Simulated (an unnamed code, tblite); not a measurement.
Cost and result up the ladder for AlMe2(OtBu) (C6H15AlO) (23 atoms). Charge 0, multiplicity 1. Geometry: r2SCAN-D4/def2-SVP.

Cartesian coordinates in Å:
```
Al -0.253 0.162 1.727
C 0.377 1.792 2.603
H 0.319 1.747 3.703
H -0.220 2.665 2.282
H 1.421 2.022 2.330
C -1.177 -1.290 2.654
H -0.685 -2.261 2.471
H -2.211 -1.401 2.284
H -1.233 -1.146 3.746
O 0.000 0.007 0.066
C 0.203 -0.126 -1.314
C 0.165 1.268 -1.951
C 1.571 -0.777 -1.539
C -0.909 -1.008 -1.891
H 0.320 1.218 -3.040
H -0.809 1.744 -1.759
H 0.951 1.905 -1.514
H 2.365 -0.153 -1.100
H 1.783 -0.906 -2.613
H 1.603 -1.767 -1.057
H -1.892 -0.550 -1.699
H -0.893 -2.000 -1.411
H -0.794 -1.144 -2.978
```

The unnamed code on 4 threads of Intel Xeon Platinum 8488C on a shared host; xTB runs through tblite. Times are rough, summed over both states, and most runs start from the orbitals of an earlier one. PBE0-D4/def2-TZVP serves as the yardstick here, not as an exact answer. The other state is a triplet.

The xTB rows come from tblite.

xTB has no spin-polarisation term.

```csv
level,functions,vertical triplet (eV),difference from PBE0-D4/def2-TZVP (eV)
r2SCAN-D4/def2-TZVP (with forces),344,5.07,-0.30
PBE0-D4/def2-TZVP,344,5.38,0.00
PBE-D4/def2-TZVP,344,4.89,-0.49
GFN1-xTB,67,5.10,-0.28
GFN2-xTB,52,4.51,-0.87
```

Q: Estimate how long each takes.

A: PBE-D4/def2-TZVP 12 s; r2SCAN-D4/def2-TZVP (with forces) 23 s; PBE0-D4/def2-TZVP 35 s. On shared hardware such times vary by a factor of up to 3.
